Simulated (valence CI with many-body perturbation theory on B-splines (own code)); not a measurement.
The numbers below are computed, except where a source is named.
# Hyperfine factors and g values of Ts⁸⁵⁺

Level of theory: configuration interaction combined with many-body perturbation theory (CI+MBPT): four valence electrons over a frozen Dirac-Fock core [Ar] 3d10, a basis of 11 s, 11 p, 10 d, 8 f, 5 g, 2 h functions for each j, with the one-electron correlation potential Σ1, the two-electron term Σ2, the three-electron term Σ3, Breit, model QED; selected CI, second order for the rest, scaled by the run's own slope (own B-spline code, finite nucleus).

The last digits are not significant, and no measured levels were compared; by estimate large intervals hold to a few tenths of a per cent, small ones and those within an open d or f shell to about a per cent. Among the levels kept, up to 350 cm⁻¹ of a level comes from second order outside the variational space, and about a tenth of that is noise between levels of different J, which matters for small intervals. The list stops below the first excitations out of the core. The start configuration was taken from a lighter ion of the sequence.

A/g_I is the dipole constant over the nuclear g factor μ/I (μ in nuclear magnetons, uniformly magnetised nucleus), B/Q the quadrupole constant per barn. Both hold the static response of the core; the bare values leave it out. Large factors of s and p1/2 electrons are usually good to 5 to 10 %; those of open d and f shells near neutrality can be off by tens of per cent, and small factors of p3/2, d and f electrons come from cancelling terms and can be off by a factor of two or in sign, in half-filled shells by more. B is blank for J = 1/2, where it vanishes, and for nearly pure S terms. Energies count from the lowest level. Levels with J = 0 are left out.

Levels are named by their leading jj configuration (3d3/2^4 stands for four electrons in 3d with j = 3/2), which in mixed levels can hold well under half, so a name can repeat and another be missing. Letters in brackets count levels of one name in rising energy.

| Level | E (eV) | g | A/g_I (MHz) | A/g_I bare | B/Q (MHz/b) | B/Q bare |
| --- | --- | --- | --- | --- | --- | --- |
| (4s^2 4p1/2 4p3/2) J=1 | 1241.6 | 1.487 | -3210000 | -3140000 | 449000 | 439000 |
| (4s^2 4p1/2 4p3/2) J=2 | 1248.5 | 1.150 | 3910000 | 3820000 | 871000 | 853000 |
| (4s 4p1/2^2 4p3/2) J=2 | 1462.6 | 1.490 | 7850000 | 7660000 | 877000 | 858000 |
| (4s 4p1/2^2 4p3/2) J=1 | 1488.0 | 1.125 | -6990000 | -6830000 | 471000 | 461000 |
| (4s^2 4p1/2 4d3/2) J=2 | 1556.3 | 0.747 | 3800000 | 3710000 | 189000 | 187000 |
| (4s^2 4p1/2 4d3/2) J=1 | 1593.3 | 0.835 | -3570000 | -3480000 | 95300 | 94000 |
| (4s 4p1/2^2 4d3/2) J=1 | 1779.9 | 0.473 | -7380000 | -7200000 | 86700 | 85600 |
| (4s^2 4p1/2 4d5/2) J=2 | 1787.1 | 1.277 | -2310000 | -2250000 | 120000 | 116000 |
| (4s 4p1/2^2 4d3/2) J=2 | 1788.1 | 1.094 | 7730000 | 7550000 | 171000 | 169000 |
| (4s^2 4p1/2 4d5/2) J=3 | 1790.0 | 1.096 | 2480000 | 2430000 | 134000 | 130000 |
| (4s 4p1/2^2 4d5/2) J=3 | 2006.0 | 1.321 | 5070000 | 4950000 | 131000 | 127000 |
| (4s 4p1/2^2 4d5/2) J=2 | 2021.1 | 1.041 | -4960000 | -4840000 | 108000 | 104000 |
| (4s^2 4p1/2 4f5/2) J=3 | 2113.7 | 0.809 | 2460000 | 2410000 | 50800 | 44600 |
| (4s^2 4p1/2 4f5/2) J=2 | 2127.6 | 0.875 | -2400000 | -2330000 | 28800 | 24100 |
| (4s^2 4p1/2 4f7/2) J=3 | 2190.8 | 1.191 | -1730000 | -1690000 | 39000 | 29400 |
| (4s^2 4p1/2 4f7/2) J=4 | 2192.0 | 1.069 | 1840000 | 1800000 | 36600 | 25800 |
| (4s 4p1/2^2 4f5/2) J=2 | 2338.0 | 0.647 | -5030000 | -4900000 | 20900 | 16200 |
| (4s 4p1/2^2 4f5/2) J=3 | 2341.8 | 1.042 | 5060000 | 4950000 | 28500 | 22700 |
| (4s 4p1/2^2 4f7/2) J=4 | 2411.4 | 1.239 | 3830000 | 3740000 | 20800 | 10300 |
| (4s 4p1/2^2 4f7/2) J=3 | 2419.4 | 1.013 | -3740000 | -3640000 | 19000 | 9650 |
| (4s^2 4p3/2^2) J=2 | 2497.3 | 1.315 | 357000 | 342000 | 30000 | 29400 |
| (4s 4p1/2 4p3/2^2) J=2 [a] | 2692.9 | 1.545 | 4000000 | 3900000 | 84500 | 82700 |
| (4s 4p1/2 4p3/2^2) J=3 | 2711.3 | 1.313 | 7690000 | 7500000 | 12200 | 12100 |
| (4s 4p1/2 4p3/2^2) J=1 [a] | 2736.8 | 1.303 | 4700000 | 4580000 | -604000 | -591000 |
| (4s 4p1/2 4p3/2^2) J=2 [b] | 2737.2 | 1.084 | 548000 | 529000 | -43500 | -42800 |
| (4s 4p1/2 4p3/2^2) J=1 [b] | 2740.4 | 1.321 | 6980000 | 6810000 | 524000 | 513000 |
| (4s^2 4p3/2 4d3/2) J=2 | 2829.0 | 1.047 | 166000 | 161000 | -16600 | -16300 |
| (4s^2 4p3/2 4d3/2) J=3 | 2831.7 | 1.060 | 323000 | 315000 | 1050000 | 1030000 |
| (4s^2 4p3/2 4d3/2) J=1 | 2833.3 | 1.072 | 368000 | 358000 | -428000 | -420000 |
| (4p1/2^2 4p3/2^2) J=2 | 2957.6 | 1.303 | 572000 | 547000 | 30900 | 30300 |
| (4s 4p1/2 4p3/2 4d3/2) J=1 [a] | 3003.3 | 1.086 | 2460000 | 2400000 | -412000 | -404000 |
| (4s 4p1/2 4p3/2 4d3/2) J=2 [a] | 3004.2 | 1.052 | 2090000 | 2040000 | -116000 | -114000 |
| (4s 4p1/2 4p3/2 4d3/2) J=3 [a] | 3009.8 | 1.101 | 4370000 | 4260000 | 420000 | 411000 |
| (4s^2 4p3/2 4d5/2) J=4 | 3021.5 | 1.235 | 174000 | 169000 | 1060000 | 1040000 |

The calculation behind this took 70 s of wall time on one thread of AMD EPYC 9R45 (Zen 5). The host was shared with other jobs.
